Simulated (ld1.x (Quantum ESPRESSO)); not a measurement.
**Before and after: TM potential for uranium (U)**

```
Element                 : U (Z = 92)
Generator               : ld1.x (Quantum ESPRESSO) 7.5
Type                    : norm-conserving Troullier–Martins (Kleinman–Bylander form)
Functional              : PBE
Relativity              : scalar-relativistic
Frozen core             : [Rn]
Valence charge          : 6
Reference configuration : 5f3 6d1 7s2 7p0
Partial waves           : 7s (bound): rc 3.45 bohr; 7p (bound, empty): rc 3.45 bohr; 6d (bound): rc 4.00 bohr; 5f (bound): rc 1.70 bohr
Local potential         : all-electron potential smoothed inside 2.30 bohr (lloc = -2)
Core correction         : a·sin(br)/r model core inside 1.25 bohr
```

All-electron outer shells of the reference configuration (PBE, scalar-relativistic, ld1.x):

| shell | level (eV) | outermost node (bohr) | outermost maximum (bohr) |
| --- | --- | --- | --- |
| 6s | -47.86 | 0.78 | 1.35 |
| 6p | -23.24 | 0.89 | 1.61 |
| 7s | -4.23 | 1.75 | 3.50 |
| 5f | -3.34 | 0.44 | 1.05 |
| 6d | -2.33 | 1.07 | 2.41 |
| 7p | -1.15 | 2.22 | 4.97 |

Change: wave 5f (bound): rc 1.70 bohr becomes 5f (bound): rc 2.30 bohr.

Cutoffs: the cutoffs (Ry, on a coarse ladder) from which the occupation-weighted sum of valence levels, in a spherical-Bessel basis at the reference potential, stays within 10 and 1 mRy of its value at 400 Ry; they do not see the model core or the augmentation charge, which bear on the density cutoff. Errors are all-electron minus pseudo energies relative to the spin-unpolarised reference configuration.

Predict the effect on cutoff, ghosts and configuration errors.

The potential gets softer (90 Ry and 100 Ry → 60 Ry and 70 Ry); both files keep a bound ghost (p, s); of the 6 tests that both files solve, the error grows in 0 and shrinks in 1 by more than 15 % and 0.3 meV (median size 72.3 → 71.7 meV). A larger radius leaves more room for a smooth pseudo-wave, so fewer plane waves are needed.

| quantity | base | changed |
| --- | --- | --- |
| cutoff, loose | 90 Ry | 60 Ry |
| cutoff, tight | 100 Ry | 70 Ry |
| loose cutoff by channel (10 mRy a level) | s 6 Ry, d 8 Ry, f 80 Ry | s 6 Ry, d 8 Ry, f 55 Ry |
| bound ghosts | s, p | s, p |
| tests counted (converged, no solver errors) | 6 of 7 | 6 of 7 |
| error for 5f3 6d1 7s1 7p0, meV [ΔE 6.71 eV] | -13 | -13 |
| error for 5f3 6d1 7s0 7p0, meV [ΔE 18.75 eV] | -70 | -70 |
| error for 5f3 6d0 7s0 7p0, meV [ΔE 36.90 eV] | -277 | -274 |
| error for 5f3 6d2 7s0 7p0, meV [ΔE 8.22 eV] | -48 | -48 |
| error for 5f4 6d0 7s1 7p0, meV [ΔE 6.10 eV] | -418 | -341 |
| error for 5f3 6d1 7s0 7p2, meV [ΔE 6.56 eV] | -74 | -74 |
| s: phases at 4.36 bohr within 0.05 rad from the reference energy up to (Ry; the scan ends near 5) | 1.1 | 1.1 |
| p: phases at 4.36 bohr within 0.05 rad from the reference energy up to (Ry; the scan ends near 5) | 0.1 | 0.1 |
| d: phases at 4.36 bohr within 0.05 rad from the reference energy up to (Ry; the scan ends near 5) | 3.5 | 3.5 |
| f: phases at 4.36 bohr within 0.05 rad from the reference energy up to (Ry; the scan ends near 5) | 0.6 | 0.6 |

Base: Tests not counted: 5f2 6d2 7s2 7p0 (solver errors, printed error -160 eV). These tests converged, but a pseudo level misses the all-electron one widely, so the file describes the atom poorly there or has found another state: 5f3 6d0 7s0 7p0: empty 7s by 2.8 eV (a node warning on the way). Changed file: Tests not counted: 5f2 6d2 7s2 7p0 (solver errors, printed error -160 eV). These tests converged, but a pseudo level misses the all-electron one widely, so the file describes the atom poorly there or has found another state: 5f3 6d0 7s0 7p0: empty 7s by 2.8 eV (a node warning on the way). A true bound ghost makes a file unfit for plane-wave use even where its test errors are small: the radial tests pick states by their node count and pass the ghost by. Where a test does run into it, the solver fails or the error is huge.

The phases are scanned on a grid, which can step over a narrow ghost, so a range of agreement may be shorter than given.

Run times: of two timed runs behind this, the shorter took 2.7 s of wall time and the longer 3.6 s, on one thread (processor not recorded).
